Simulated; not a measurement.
All-electron atom: the lawrencium ion Lr17+ in [Hg] 5f6. All-electron calculation, scalar-relativistic Kohn-Sham, LB94 model potential, spin-polarised, spherical densities, finite nucleus; open shells are filled with parallel spins first (spin-orbit coupling, left out, can overturn this in heavy ions); Fermi nuclear charge, rms radius 5.95 fm (estimated from 0.836 A^(1/3) + 0.57 fm). Program: a radial shooting solver on a logarithmic mesh with Libxc functionals.

Unscreened Slater integrals over Kohn-Sham orbitals (hartree). They are taken over the spin-up orbitals.

| integral | value |
|---|---|
| F0(5f,5f) | 1.1449 |
| F2(5f,5f) | 0.59638 |
| F4(5f,5f) | 0.40245 |
| F6(5f,5f) | 0.30096 |
| F0(5f,6s) | 0.97875 |
| G3(5f,6s) | 0.25404 |
| F0(5f,5d) | 1.2264 |
| F2(5f,5d) | 0.63178 |
| F4(5f,5d) | 0.42553 |
| G1(5f,5d) | 0.78334 |
| G3(5f,5d) | 0.49606 |
| G5(5f,5d) | 0.35907 |
| F0(5f,5p) | 1.2802 |
| F2(5f,5p) | 0.63470 |
| G2(5f,5p) | 0.57175 |
| G4(5f,5p) | 0.39444 |
| F0(6s,6s) | 0.88978 |
| F0(6s,5d) | 1.0214 |
| G2(6s,5d) | 0.18628 |
| F0(6s,5p) | 1.0476 |
| G1(6s,5p) | 0.11278 |
| F0(5d,5d) | 1.3326 |
| F2(5d,5d) | 0.70758 |
| F4(5d,5d) | 0.48625 |
| F0(5d,5p) | 1.4052 |
| F2(5d,5p) | 0.73960 |
| G1(5d,5p) | 0.92929 |
| G3(5d,5p) | 0.58930 |
| F0(5p,5p) | 1.4955 |
| F2(5p,5p) | 0.80400 |

Derived for the open shells (J is the average intra-shell exchange parameter used in DFT+U). 5f: F4/F2 = 0.675, F6/F2 = 0.505, J = (286 F2 + 195 F4 + 250 F6)/6435 = 0.05039 hartree.

The run behind this took 0.3 s (wall time) on one thread (processor not recorded).
